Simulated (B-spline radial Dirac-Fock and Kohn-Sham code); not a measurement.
**Auger decay of the M3 hole in Hs²⁺**

System: Hs²⁺, configuration [Rn] 5f14 6d5 7s1 (predicted ground configuration).

Method: independent-particle radiative and Coulomb Auger rates from relativistic LDA hole-state orbitals, with Dirac-Fock energies. Computed with a radial B-spline solver. Kinetic energies are configuration averages from the vacuum level; the two-hole energies are estimated from single-hole states.

```csv
transition,kinetic energy (eV),width (meV),share (%)
M3-M5N6,168.0,3460,24.8
M3-M5N7,199.7,4100,29.3
M3-M4O3,293.6,165,1.2
M3-M5O1,396.9,400,2.9
M3-M5O2,500.0,461,3.3
M3-M5O3,666.5,357,2.6
M3-M5O5,843.6,198,1.4
M3-M5O6,1024.0,292,2.1
M3-M5O7,1029.2,329,2.4
M3-N2N3,2425.5,137,1.0
M3-N3N3,3022.6,156,1.1
M3-N3N4,3384.2,240,1.7
M3-N3N5,3488.3,303,2.2
M3-N3N6,3959.4,243,1.7
M3-N3N7,3989.0,274,2.0
M3-N6N7,4923.8,297,2.1
```

Coster-Kronig rates are the weakest part of this model and often come out 1.5 to 2.5 times too large. The listed channels hold 82 % of the non-radiative rate. Summed by principal shells, of 14.0 eV in all: MMN 54.1 %, MMO 18.5 %, MNN 18.0 %, MNO 5.9 %, MMP 2.2 %, MNP 0.6 %.
